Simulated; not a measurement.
Results of a calculation; reference values are marked as such.
Problem. All-electron atom: Cm33+ in [Kr] 4d10 4f14 5s2 5p1. Level of theory: Dirac Kohn-Sham, BLYP, spin-unpolarised, spherical densities, finite nucleus; open shells fill j = l - 1/2 first; Fermi nuclear charge, rms radius 5.8153 fm (a radial shooting solver on a logarithmic mesh with Libxc functionals). Some entries of the table are withheld. Estimate them.

orbital,occ.,eigenvalue (hartree),<r> (bohr),<1/r> (bohr^-1)
1s1/2,2,-4755.296,0.01281,(1)
2s1/2,2,-932.9716,0.05289,33.83
2p1/2,2,-903.5415,0.04252,33.84
2p3/2,4,-729.2045,0.05330,23.96
3s1/2,2,-265.5495,0.1378,12.27
3p1/2,2,-251.8948,0.1290,12.19
3p3/2,4,-211.1364,0.1482,9.569
3d3/2,4,-189.4548,(2),9.474
3d5/2,6,-181.3674,(3),8.969
4s1/2,2,-94.93577,0.2962,5.312
4p1/2,2,-88.63270,0.2932,5.211
4p3/2,4,-77.53206,0.3290,4.316
4d3/2,4,-67.48655,0.3223,4.153
4d5/2,6,-65.43901,0.3325,3.978
4f5/2,6,(4),0.3133,3.752
4f7/2,8,(5),0.3180,3.687
5s1/2,2,-45.56449,0.5668,2.616
5p1/2,1,-42.81528,0.5765,2.539
5p3/2,0,-39.22274,0.6289,2.227

Solution. 
(1) 1s1/2 <1/r> (bohr^-1): 132.4
(2) 3d3/2 <r> (bohr): 0.1274
(3) 3d5/2 <r> (bohr): 0.1330
(4) 4f5/2 eigenvalue (hartree): -52.25659
(5) 4f7/2 eigenvalue (hartree): -51.68577

The calculation behind this took 0.17 s on one thread (processor not recorded).
